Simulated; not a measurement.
```yaml
crystal:
  periodic: [false, false, false]
  atoms:
    - {symbol: Ag, position_ang: [0.978903, -1.265147, 0.067336]}
    - {symbol: Ag, position_ang: [-1.338023, 0.410431, -0.777555]}
    - {symbol: S, position_ang: [1.278903, -0.965147, 0.367336]}
basis:
  gaussian: {orbitals: def2-TZVP, fitting: {mean_field: def2-universal-jkfit}}
magnetization: {spin_polarized: true, initial_magnetization: 2}
hamiltonian: {xc: {name: BLYP}, dispersion: d3bjatm}
scf: {omitted_lower_state_checks: [starts]}
```

```sh
$ dft run in.yaml --threads 4 --pin off --events-out ev --progress --plain --max-ram 3916MiB
```

Output, abridged:

```
Functional definition: BLYP
638 factors; integrals over basis functions are off by at most 1.4e0 eV
mean field evaluation 1: about -17496.6616 eV, gradient 1.1e2 eV
mean field evaluation 2: about -17332.1373 eV, gradient 2.2e2 eV
mean field evaluation 4: about -17512.8039 eV, gradient 5.3e1 eV
mean field evaluation 8: about -17529.8880 eV, gradient 6.1e-1 eV
mean field evaluation 16: about -17529.8972 eV, gradient 3.1e-4 eV
mean field -17529.89717307 eV, -644.2118389192 hartree, gradient 5.6e-6 eV, S^2 2.001383; 0 other end points of the search recorded, 0 dependent functions left out
reference -17529.89742062 eV, -644.2118480166 hartree; 28, 26 occupied and 89, 91 virtual orbitals, 638 factors
Total energy: -17530.17262302 eV, -644.2219615183 hartree
Checks for a lower state left out: starts
```

In this input one atom was put on top of another. The run converged. The result belongs to that input, not to the species as meant.

In the def2 sets Ag takes a core potential; there is no spin–orbit coupling.

The run behind this (3 atoms in its input) took 1.5 s of wall time on 4 threads of Arm Neoverse V2. The host was shared, and the program was a development build.
